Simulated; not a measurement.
Ionisation ladder of niobium, from Nb I to Nb IX. Each ion is in the ground configuration listed by NIST, and IE = E(next ion) - E(this ion). Method: Dirac Kohn-Sham, PBE, spin-unpolarised, spherical densities, finite nucleus; open shells fill j = l - 1/2 first; Fermi nuclear charge, rms radius 4.324 fm; computed with a radial shooting solver on a logarithmic mesh with Libxc functionals.

| species | configuration | IE, Delta-SCF (eV) | -e(HOMO) (eV) | HOMO | IE, NIST (eV) | kind | error (eV) |
|---|---|---|---|---|---|---|---|
| Nb I | [Kr] 4d4 5s1 | 6.609 | 3.061 | 4d3/2 | 6.759 | exp. | -0.150 |
| Nb II | [Kr] 4d4 | 14.080 | 9.331 | 4d3/2 | 14.320 | semi-emp. | -0.240 |
| Nb III | [Kr] 4d3 | 24.800 | 19.157 | 4d3/2 | 25.040 | semi-emp. | -0.240 |
| Nb IV | [Kr] 4d2 | 37.020 | 30.689 | 4d3/2 | 37.61 | exp. | -0.591 |
| Nb V | [Kr] 4d1 | 50.445 | 43.549 | 4d3/2 | 50.573 | exp. | -0.128 |
| Nb VI | [Kr] | 102.00 | 93.223 | 4p3/2 | 102.07 | semi-emp. | -0.1 |
| Nb VII | [Ar] 3d10 4s2 4p5 | 119.96 | 110.88 | 4p3/2 | 119.1 | exp. | +0.9 |
| Nb VIII | [Ar] 3d10 4s2 4p4 | 138.50 | 129.14 | 4p3/2 | 136 | theory | +2.5 |
| Nb IX | [Ar] 3d10 4s2 4p3 | 157.56 | 147.95 | 4p3/2 | 159 | semi-emp. | -1.6 |

Reference values: NIST Atomic Spectra Database (exp. = measured, semi-emp. = semi-empirical, theory = theoretical value adopted there). Errors are taken from the NIST values before rounding. The ionisation energy per charge of the ion left behind rises most, in proportion, at Nb VI ([Kr]), from 10.089 to 17.000 eV. Against the entries that are not theoretical the mean signed error is -0.9 % and the largest -2.2 %. Spin polarisation and multiplet splitting are left out, so open shells lie too high by an amount that depends on their filling.

Beside tabulated values, note that spin-unpolarised runs miss the spin-polarisation part of the exchange energy of open shells.

Cost: 10 timed runs behind this needed 0.1 to 3.6 s of wall time each (median 0.11 s), on one thread (processor not recorded).
